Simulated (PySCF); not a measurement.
Computed structure and properties of [Ra(BH4)]+

System: [Ra(BH4)]+ (singlet); start: template (C3v). Method: PySCF 2.14.0, RKS BP86, Ra CRENBL with ECP78, B def2-SVP, H def2-SVP; non-relativistic Hamiltonian with scalar-relativistic core potentials where named; density fitting; no spin-orbit coupling.

Input of the relaxation:

```python
mol = gto.M(atom='''
Ra     0.00000     0.00000    -0.17562
B     -0.00000    -0.00000     2.64228
H     -0.00000    -0.00000     3.84228
H      1.17876     0.00004     2.22638
H     -0.58941     1.02082     2.22638
H     -0.58935    -1.02085     2.22638''',
    basis={'Ra': 'CRENBL', 'B': 'def2-SVP', 'H': 'def2-SVP'},
    ecp={'Ra': 'CRENBL'},
    charge=1, spin=0)
mf = dft.RKS(mol, xc='B88,P86')
mf.grids.atom_grid = (50, 194)
mf = mf.density_fit()  # fitting sets: Ra AutoAux, B def2-universal-JKFIT, H def2-universal-JKFIT
mf.conv_tol = 1e-08; mf.max_cycle = 55
mf.kernel(dm0)  # dm0: converged density of the start geometry
# quasi-Newton relaxation in Cartesian coordinates to a largest gradient under 0.00045 Eh/bohr, steps kept in the point group
```

Run from Python with OMP_NUM_THREADS=2; the lines above give its settings. Where DIIS fails, smearing, a level shift and second-order steps follow.
It took 15 s on 2 threads of Arm Neoverse V1, on a shared host, from the converged density of the start.

Course of the relaxation:

```json
{"step": "0", "energy above end (eV)": "0.0821", "largest force component within the symmetry (eV/Å)": "0.945"}
{"step": "1", "energy above end (eV)": "0.0499", "largest force component within the symmetry (eV/Å)": "0.776"}
{"step": "2", "energy above end (eV)": "0.0159", "largest force component within the symmetry (eV/Å)": "0.347"}
{"step": "3", "energy above end (eV)": "0.0061", "largest force component within the symmetry (eV/Å)": "0.209"}
{"step": "4", "energy above end (eV)": "0.0005", "largest force component within the symmetry (eV/Å)": "0.072"}
{"step": "5", "energy above end (eV)": "0.0000", "largest force component within the symmetry (eV/Å)": "0.011"}
{"step": "6", "energy above end (eV)": "0.0000", "largest force component within the symmetry (eV/Å)": "0.003"}
```

Relaxed geometry (C3v):

```xyz
6

Ra    0.0000    0.0000   -0.0747
B     0.0000    0.0000    2.6576
H     0.0000    0.0000    3.8694
H     1.1742    0.0000    2.1786
H    -0.5871    1.0168    2.1786
H    -0.5870   -1.0169    2.1786
```

```csv
contact,Å
Ra1–H6 (BH4),2.541
```

On the finer grid (75, 302):

The HOMO is -10.91 eV, the LUMO is -6.80 eV and the dipole about the centre of mass is 6.63 D. The set of Mulliken populations of Ra1 outside the core potential is s 2.09, p 6.05, d 0.42 and the D3(BJ) dispersion energy (not in the energies) is -0.160 eV.

```
atom  Mulliken (e)  Löwdin (e)  spin (e)
 Ra1          1.43        1.38      0.00
  B2         -0.26       -0.40      0.00
  H3          0.07        0.03      0.00
  H4         -0.08       -0.01      0.00
  H5         -0.08       -0.01      0.00
  H6         -0.08       -0.01      0.00
```

No frequency check is given for this geometry.

Taking off one BH4 (charge -1, singlet; the rest: singlet) in vacuum, both parts rigid, costs 10.92 eV; the small basis without counterpoise inflates it. Most of it is the attraction of opposite charges; other ways to part are cheaper, and one spin state was tried for the rest.

Rigid scan of BH4 along the line from its metal:

(distance to B2 (Å), energy (eV)): (2.43, 0.645), (2.53, 0.255), (2.63, 0.057), (2.73, 0.000), (2.83, 0.047), (2.93, 0.168), (3.13, 0.548), (3.43, 1.268), (3.83, 2.220), (4.33, 3.186)

One start shape was tried, so this needn't be the lowest isomer.
